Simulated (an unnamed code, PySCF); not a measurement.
H₃AlF₂O₂Si (SMILES [OH][Al]([OH])[SiH](F)F), singlet, at a GFN2-xTB geometry (such geometries of metal compounds can be far from the true shape). Base run: CASSCF(2,2)/STO-3G in PySCF.

PySCF was given this input:
```python
from pyscf import gto, scf, mcscf
import numpy

mol = gto.M(
    atom='''
Si   -1.140475   -0.330441    0.008524
F    -1.845984    0.463585    1.219988
F    -1.842401    0.400735   -1.243861
Al    1.241530   -0.071983   -0.000868
O     1.972621   -1.532500    0.205932
O     1.816601    1.456148   -0.198619
H    -1.843573   -1.613089    0.038992
H     2.446263   -2.343452    0.324651
H     2.105756    2.350425   -0.315347
''',
    basis='sto-3g',
    charge=0,
    spin=0,
    verbose=4,
)

mf = scf.RHF(mol)
mf.kernel()
mc = mcscf.CASSCF(mf, 2, 2)
mc.fix_spin_(ss=0.0)
mc.kernel()
occ = numpy.linalg.eigvalsh(mc.fcisolver.make_rdm1(mc.ci, mc.ncas, mc.nelecas))[::-1]
ss = mc.fcisolver.spin_square(mc.ci, mc.ncas, mc.nelecas)[0]
print('natural occupations', occ.round(4), ' <S^2>', round(ss, 4))
```

Programs used: unnamed code, PySCF; a row that names a program was run with it.

Each row names what was changed in the base input (with any setting that the change needs).

| change | ΔE vs base (mEh) | natural occupations | <S^2> of the state |
|---|---|---|---|
| base | 0.000 | 1.98 0.02 | 0.00 |
| active space = 10 electrons, 8 orbitals | (withheld) | (withheld) | 0.00 |
| correction = SC-NEVPT2 | -145.4 | 1.98 0.02 | 0.00 |
| conv_tol = 1e-5 | 0.000 | 1.98 0.02 | 0.00 |
| active space = 4 electrons, 4 orbitals | -17.224 | 1.98 1.98 0.02 0.02 | 0.00 |
| active space = 2 electrons, 3 orbitals | (withheld) | (withheld) | 0.00 |
| orbitals = fixed (CASCI); correction = SC-NEVPT2 | -145.3 | 2.00 0.00 | 0.00 |
| code = unnamed | -6.440 | - | - |
| start = MP2 natural orbitals | -6.457 | 1.98 0.02 | 0.00 |
| state_average = 2 states | (withheld) | - | - |
| solver = newton | 0.000 | 1.98 0.02 | 0.00 |

Question: Complete the blanks.

Answer: 
- active space = 10 electrons, 8 orbitals, ΔE vs base (mEh): -27.108
- active space = 10 electrons, 8 orbitals, natural occupations: 2.00 2.00 1.99 1.99 1.98 0.02 0.02 0.01
- active space = 2 electrons, 3 orbitals, ΔE vs base (mEh): -1.443
- active space = 2 electrons, 3 orbitals, natural occupations: 1.98 0.02 0.00
- state_average = 2 states, ΔE vs base (mEh): 27.005

Active orbitals are taken around the Fermi level unless the row says otherwise; CASSCF can end in different local minima, and two programs can end on different orbitals. State-averaged rows give the lowest state.
